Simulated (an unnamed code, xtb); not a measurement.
Another site gives an ion 1.04 eV lower (`CC(=O)[O-]`) at the level frozen-core CCSD(T)/aug-cc-pVTZ // PBE-D3(BJ)/def2-TZVPD (unnamed code).

Species: C$_{2}$H$_{3}$O$_{2}$, SMILES `[CH2-]C(=O)O` (not the most acidic site) (charge -1, multiplicity 1).

### Question
Give a relaxed geometry from GFN2-xTB in xtb 6.7.1.

### Answer
One answer among several that fit: the end point of this relaxation, one of several conformers (outside a Z-matrix the atoms follow the SMILES, hydrogens last).
Z-matrix (Å, degrees):
```
C
O 1 1.2547
C 1 1.3500 2 131.05
H 3 1.0774 1 121.18 2 -179.98
H 3 1.0775 4 118.16 1 -179.99
O 1 1.4473 2 114.86 3 -179.96
H 6 0.9651 1 103.19 2 -0.01
```
